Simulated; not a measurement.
Program: an electronic-structure code. Geometries: PBE0-D4/def2-TZVP. ΔE: electronic, gas phase. CBS: MP2 limit from def2 TZ/QZ plus the TZ coupled-cluster correction, frozen cores. This one scheme is used for every species. DFT in def2-TZVPP. B3LYP here is the variant with VWN-RPA as its local correlation; programs differ in this. Scalar relativity is left out up to krypton. Each species was taken in one conformer, which may not be the lowest.

Consider the ligand exchange at a Zn–C bond: `[CH3][Zn][CH2]S` + NH₃ → `[CH3][Zn][NH2]` + CH₃SH.

`[CH3][Zn][CH2]S`:

```xyz
10

C    -2.018    0.534   -0.562
Zn   -0.122    0.323   -0.224
C     1.768    0.011    0.144
S     1.978   -1.676    0.798
H    -2.538    0.897    0.329
H    -2.193    1.250   -1.368
H    -2.470   -0.418   -0.852
H     2.258    0.734    0.797
H     2.318    0.005   -0.801
H     1.019   -1.660    1.738
```

NH₃:

Cartesian coordinates in Å:
```
N 0.021 0.127 -0.251
H 0.902 -0.278 0.039
H -0.262 0.774 0.475
H -0.661 -0.622 -0.263
```

`[CH3][Zn][NH2]`:

Cartesian coordinates in Å:
```
C 0.694 -0.781 1.248
Zn -0.124 0.169 -0.215
N -0.872 1.175 -1.538
H 1.774 -0.615 1.260
H 0.518 -1.856 1.169
H 0.293 -0.440 2.205
H -1.868 1.121 -1.694
H -0.414 1.226 -2.436
```

CH₃SH:

Z-matrix (Å, degrees):
```
C
S 1 1.806
H 1 1.089 2 111.5
H 1 1.089 2 111.5 3 -123.8
H 1 1.090 2 106.2 3 118.1
H 2 1.342 1 97.1 3 61.9
```

```json
{"level": "r2SCAN", "ΔE (kcal/mol)": "-8.6"}
{"level": "B3LYP", "ΔE (kcal/mol)": "-9.6"}
{"level": "MP2/def2-QZVPP", "ΔE (kcal/mol)": "-8.7"}
{"level": "HF/CBS(def2)", "ΔE (kcal/mol)": "-11.3"}
```

(1) What does CCSD(T)/CBS give? (An estimate is asked.)

Largest T1 diagnostic among the species: 0.014.

Answers

(1) The program gave: -8.4 kcal/mol. The listed levels differ from it by -0.2, -1.2, -0.3, -2.9 kcal/mol.

The D4 term adds +1.0 kcal/mol with B3LYP and +0.5 kcal/mol with PBE0; it sums over pairs of atoms, weighted by their polarisabilities, and B3LYP, whose exchange is more repulsive, gets the larger term. In def2-TZVPP, CCSD(T) changes the Hartree–Fock value by +2.4 kcal/mol (the triples alone add +0.5 kcal/mol) and MP2 changes it by +2.2 kcal/mol.

CCSD(T)/CBS has its own doubt, a few kJ/mol, so smaller differences from it don't rank the levels.

Wall times of runs on species here (4 to 10 atoms): PBE0-D4/def2-TZVPP single point (4 runs), 0.35 to 3.2 s each; CCSD(T)/def2-TZVPP single point (2 runs), 1.4 to 1.6 s each; PBE0-D4/def2-TZVP relaxation (4 runs), 2.4 to 22 s each; PBE0-D4/def2-TZVP vibrational analysis (3 runs), 7.5 to 43 s each; CCSD(T)/def2-QZVPP single point (2 runs), 10 to 14 s each. They ran on 2 to 4 threads of various AMD EPYC, Arm Neoverse and Intel Xeon processors. The hosts were shared, so the times are rough. The program was a development build.
